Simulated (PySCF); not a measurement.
Ionisation energy of No⁸⁹⁺ by level of theory

No⁸⁹⁺ [Ne] 3s2 3p1 (2P) → No⁹⁰⁺ [Ne] 3s2 (1S), as a difference of total energies. All numbers are calculated (PySCF 2.14, the spin-free X2C one-electron Hamiltonian (Gaussian nucleus), in an even-tempered Gaussian basis (16 s from 35 bohr⁻², ratio 2.5; 13 p from 45 bohr⁻², ratio 2.5; 4 d from 170 bohr⁻², ratio 2.7; 4 f from 250 bohr⁻², ratio 2.7)). Correlated levels: outer shells: 1s2 frozen; virtual orbitals above 40 to 60 times the deepest correlated orbital energy dropped. The calculations carry no spin-orbit coupling.

```csv
method,ionisation energy (eV)
UHF,13881.0
MP2 (outer shells),13881.9
SCS-MP2 (outer shells),13881.8
CCSD (outer shells),13881.9
CCSD(T) (outer shells),13881.9
```

A first-order spin-orbit estimate (lowest level to lowest level, LS coupling) adds 1023.7 eV.

Breit and QED terms and the two-electron picture change are absent.

First order in ζ underestimates the shift of j = l − 1/2 levels at high Z.

For comparison: 15200 ± 300 eV (theoretical estimate listed by NIST; NIST Atomic Spectra Database, ionization energies).
